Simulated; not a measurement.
Two isomers of C2H7GaOSi: A = `C[CH2][Ga]1[O][SiH2]1`, B = `O/[C]([GaH2])=C/[SiH3]`.

Calculated with an electronic-structure code (gas phase, PBE0-D4/def2-TZVP geometries, no zero-point term in ΔE). CCSD(T)/CBS is the MP2 limit (def2-TZVPP, def2-QZVPP) plus CCSD(T) − MP2 in def2-TZVPP, frozen cores. Functionals use def2-TZVPP. For Ga outer-core shells are correlated without core-valence functions, which leaves a few kJ/mol of doubt a bond. Scalar relativity is left out up to krypton. Each species was taken in one conformer, which may not be the lowest.

Which is lower in electronic energy at CCSD(T)/CBS, and by how much? (An estimate is asked.)

The calculation gave: A, by 48.8 kcal/mol.

Give E(B) − E(A) in kcal/mol with ωB97M-V, CCSD/def2-TZVPP, r2SCAN-D4, PBE-D4, PBE0-D4, HF/def2-TZVPP, CCSD(T)/def2-TZVPP. (Best estimate.)

Computed: ωB97M-V 45.4, CCSD/def2-TZVPP 46.4, r2SCAN-D4 48.8, PBE-D4 47.5, PBE0-D4 47.3, HF/def2-TZVPP 39.4, CCSD(T)/def2-TZVPP 46.9. None reverses the order clearly.

Largest T1 diagnostic: 0.015.

In def2-TZVPP, CCSD(T) changes the Hartree–Fock value by +7.5 kcal/mol (the triples alone add +0.5 kcal/mol) and MP2 changes it by +11.1 kcal/mol. The D4 term adds −1.2 kcal/mol with B3LYP and −0.6 kcal/mol with PBE0; it sums over pairs of atoms, weighted by their polarisabilities, and B3LYP, whose exchange is more repulsive, gets the larger term.

B3LYP here is the variant with VWN-RPA as its local correlation; programs differ in this.

Wall-clock times of runs on species here (12 atoms): PBE-D4/def2-TZVPP single point (2 runs), 2.4 to 3.7 s each; B97M-V/def2-TZVPP single point, 6.5 s; MP2/def2-QZVPP single point (2 runs), 27 to 44 s each; CCSD(T)/def2-TZVPP single point (2 runs), 3.2 to 6.7 min each. They ran on 4 threads of Arm Neoverse V1 or Intel Xeon Platinum 8581C. The hosts were shared with other jobs. The program was a development build.
